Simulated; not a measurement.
Species: B2+. Configuration: 1s1 2s1 2p1 (not the ground configuration). All-electron calculation, Dirac Kohn-Sham, PBEsol, spin-unpolarised, spherical densities, finite nucleus; open shells are shared between the two j in proportion to 2j + 1; Fermi nuclear charge, rms radius 2.406 fm. Program: a radial shooting solver on a logarithmic mesh with Libxc functionals.

Normalised radial functions P(r) = r R(r) (large component), r in bohr:

r         1s1/2   2p3/2
0.01229  0.2539  0.0011
0.01652  0.3342  0.0019
0.02221  0.4365  0.0034
0.02963  0.5609  0.0059
0.03983  0.7163  0.0104
0.05355  0.8989  0.0182
0.072    1.1018  0.0315
0.0968   1.3085  0.0535
0.1301   1.4898  0.0892
0.175    1.6033  0.1449
0.2352   1.6006  0.2273
0.3163   1.4462  0.3413
0.4252   1.1447  0.4842
0.5717   0.7608  0.6400
0.7686   0.4027  0.7756
1.033    0.1579  0.8378
1.389    0.0414  0.7740
1.868    0.0063  0.5802
2.511    0.0005  0.3313
3.377    0.0000  0.1338
4.54     0.0000  0.0338

1s1/2: eigenvalue -251.43 eV, 0 radial nodes, <r> = 0.309 bohr, 90 % of the charge inside 0.553 bohr. 2p3/2: eigenvalue -31.415 eV, 0 radial nodes, <r> = 1.35 bohr, 90 % of the charge inside 2.19 bohr.

Cost: the run behind this took 0.03 s (wall time) on one thread of Arm Neoverse V2. The host was shared with other jobs.
